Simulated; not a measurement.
## Worked example: CH4O + GeH(CH2)(CH3)2 → CH3O + GeH(CH3)3

Species: CH4O (methanol) `CO`, singlet; GeH(CH2)(CH3)2, doublet; CH3O `C[O]`, doublet; GeH(CH3)3, singlet. A radical takes H: the energy is the difference in strength between the O–H bond broken and the C–H bond made.

Shapes, held fixed at every level: PBE0-D4/def2-TZVP. Flexible molecules stand in one conformer, not always the lowest. Programs: an electronic-structure code. The zero-point and thermal change to 298 K, harmonic and unscaled (PBE0-D4/def2-TZVP), is -4.4 kJ/mol.

At CCSD(T)/def2-TZVPP; 1 Eh = 2625.50 kJ/mol:

```
       species   energy (Eh)
          CH4O   -115.555339
GeH(CH2)(CH3)2  -2195.070722
          CH3O   -114.878609
     GeH(CH3)3  -2195.743137
```

Q: Work out ΔH(298 K) of the reaction at this level.

A: 
1. Products less reactants: (-114.878609) + (-2195.743137) − [(-115.555339) + (-2195.070722)] = 0.004315 Eh = +11.3 kJ/mol.
2. With the thermal change: +11.3 + (-4.4) = +6.9 kJ/mol.

Other levels give -8.2 (BHLYP-D4/def2-TZVPP) to +25.4 kJ/mol (MP2/def2-TZVPP). No measured value is set beside it here. Open shells run unrestricted. Relativity is left out for Ge. Outer-core shells of Ge are correlated, in sets that cover them unevenly. The levels disagree on the sign, so it isn't settled. The median of the other levels is -3.1 kJ/mol.

Time and hardware: 32 timed runs behind this (inputs of 5 to 14 atoms) needed 0.55 s to 2.8 min of wall time each (median 6.5 s), on 2 to 4 threads of Intel Xeon Platinum 8488C (where recorded), plus one NVIDIA H100 GPU for 8 of the runs. Some hosts and some GPUs were shared, and the program was a development build.
